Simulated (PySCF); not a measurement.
beryllium atom (Be), singlet.

PySCF was given this input:
```python
from pyscf import gto, scf, dft, solvent

mol = gto.M(
    atom='''
Be    0.000000    0.000000    0.000000
''',
    basis='aug-cc-pvdz',
    charge=0,
    spin=0,
    verbose=4,
)

mf = dft.RKS(mol)
mf.xc = 'pbe'
mf = mf.PCM()
mf.with_solvent.method = 'IEF-PCM'
mf.with_solvent.eps = 2.3741
mf.with_solvent.vdw_scale = 1.4
mf.kernel()
```

### Question
What does this run give for the number of basis functions and the total energy (with the solvent term)?

### Answer

The number of basis functions is 23 and the total energy is -14.6278 hartree.
